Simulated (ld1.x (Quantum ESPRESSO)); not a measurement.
# bromine: RRKJ pseudisation with PBEsol, scalar-relativistic reference atom.

ld1.x (Quantum ESPRESSO) 7.5 input, shortened:

```
&input
   title='Br', zed=35., rel=1, dft='PBESOL', iswitch=3,
   config='[Ar] 3d10 4s2 4p4.5'
 /
 &inputp
   pseudotype=2, tm=.false., rho0=0.005, lloc=2,
   nlcc=.true., rcore=0.55
 /
3
4S  1  0   2.00   0.00  1.35  1.35  0.0
4P  2  1   4.50   0.00  1.45  1.45  0.0
3D  3  2  10.00   0.00  0.80  0.80  0.0
 &test
   configts(1)='3d10 4s2 4p4.5'
 /
```

Question: Does the generator finish with these settings?

Answer: Yes, a potential is produced and its reference levels are reproduced.

Question: Estimate the cutoffs (Ry, on a coarse ladder) from which the occupation-weighted sum of valence levels, in a spherical-Bessel basis at the reference potential, stays within 10 and 1 mRy of its value at 400 Ry.

Answer: over 300 Ry and over 300 Ry.

Question: What does a ghost test show?

Answer: Ghost states, extra bound levels that the all-electron valence spectrum of the same l lacks: s at -910.2 eV, p at -402.4 eV. A true bound ghost makes a file unfit for plane-wave use.

Question: Which valence shell sets the plane-wave cutoff?

Answer: 3d: its level needs over 300 Ry to come within 1 mRy, against 70 Ry for 4s.

Its largest configuration-test error is +28 meV (3d10 4s2 4p2). 2 of 7 tests not solved or not reliable. Not counted: 3d9 4s2 4p5 (solver errors, printed error -3978 eV); 3d10 4s2 4p1 (solver errors, printed error -47.4 eV).

The run behind this took 3.1 s of wall time on one thread (processor not recorded).
